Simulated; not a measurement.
Reactions of `CC(O)=S`.

Gas-phase electronic energies from the program, PBE0-D4/def2-TZVP geometries. CCSD(T)/CBS adds triple-zeta CCSD(T) − MP2 to the extrapolated MP2 energy (def2 sets, frozen cores). This one scheme is used for every species. DFT in def2-TZVPP. For Ge outer-core shells are correlated without core-valence functions, which leaves a few kJ/mol of doubt a bond. Scalar relativity is left out up to krypton. One conformer a species, not always the lowest.

```
                                                      reaction  PBE-D4 (kJ/mol)  CCSD/CBS(def2) (kJ/mol)  MP2/CBS(def2) (kJ/mol)  ωB97X-V (kJ/mol)
                         `CC(O)=S` + `C=N` → `C=NC(C)=S` + H₂O                7                        5                      -5                14
                             `CC(O)=S` + NH₃ → `NC(O)=S` + CH₄              -46                      -37                     -37               -47
                         `CC(O)=S` + CH₃NH₂ → `CNC(C)=S` + H₂O              -33                      -36                     -44               -30
`CC(O)=S` + `[BH2][GeH2][F]` → `[BH2][GeH]([CH3])[F]` + `OC=S`               12                       10                       8                16
                                 `CC(O)=S` + H₂ → `OC=S` + CH₄              -17                      -22                     -14               -17
                     `CC(O)=S` + `CC(O)F` → `COC(C)F` + `OC=S`               89                       91                      97                89
```

Problem. Give the CCSD(T)/CBS values in the same order. (An estimate is asked.)

Solution. The calculation gave: 2, -35, -37, 9, -19, 91 kJ/mol.

Largest T1 diagnostic: 0.018, for `OC=S`.

Wall times of runs on species here (2 to 12 atoms): PBE-D4/def2-TZVPP single point (15 runs), 0.1 to 11 s each; wB97X-V/def2-TZVPP single point (15 runs), 0.15 to 18 s each; PBE0-D4/def2-TZVP relaxation (15 runs), 0.15 to 64 s each; CCSD(T)/def2-TZVPP single point (15 runs), 0.1 s to 3.8 min each. They ran on 2 to 4 threads of various AMD EPYC, Arm Neoverse and Intel Xeon processors (where recorded). Some hosts were shared, so the times are rough. The program was a development build.
